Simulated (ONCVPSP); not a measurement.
Transferability test, ONCV potential for indium

indium (In), optimised norm-conserving Vanderbilt (ONCV), made with ONCVPSP 4.0.1 (PBE, scalar-relativistic). Core [Kr], reference 4d10 5s2 5p1. Waves: 5s: rc 2.30 bohr, ncon 4, nbas 8, qcut 2.2 1/bohr, 2 projectors, debl 1 Ha; 5p: rc 3.15 bohr, ncon 4, nbas 7, qcut 2.4 1/bohr, 2 projectors, debl 1.8 Ha; 4d: rc 1.25 bohr, ncon 4, nbas 9, qcut 9.9 1/bohr, 2 projectors, debl 0.8 Ha. Local part: polynomial inside 0.95 bohr (lpopt 2, dvloc0 0 Ha). Core correction: none.

Energies are relative to the spin-unpolarised reference configuration 4d10 5s2 5p1; without spin polarisation the order of configurations can differ from experiment. Not all tests gave a result: 1 of 4 tests not solved or not reliable.

```json
{"valence configuration": "4d10 5s2 5p0", "charge": "+1", "ΔE all-electron (eV)": "5.363", "error AE − PS (meV)": "-3.1"}
{"valence configuration": "4d10 5s1 5p0", "charge": "+2", "ΔE all-electron (eV)": "24.599", "error AE − PS (meV)": "-5.5"}
{"valence configuration": "4d9 5s2 5p2", "charge": "0", "ΔE all-electron (eV)": "18.306", "error AE − PS (meV)": "-63"}
```

Levels in the configuration 4d9 5s2 5p2:

| level | all-electron (eV) | pseudo (eV) |
| --- | --- | --- |
| 4d | -24.189 | -24.302 |
| 5s | -10.265 | -10.267 |
| 5p | -3.678 | -3.665 |

Note: ghosts flagged at negative energy: s at -65.5 eV; GHOST(+) flagged for p at 19.0 eV. A true bound ghost makes a file unfit for plane-wave use.

Timing: the ONCVPSP run behind this took 5.1 s (wall time) on one thread (processor not recorded).
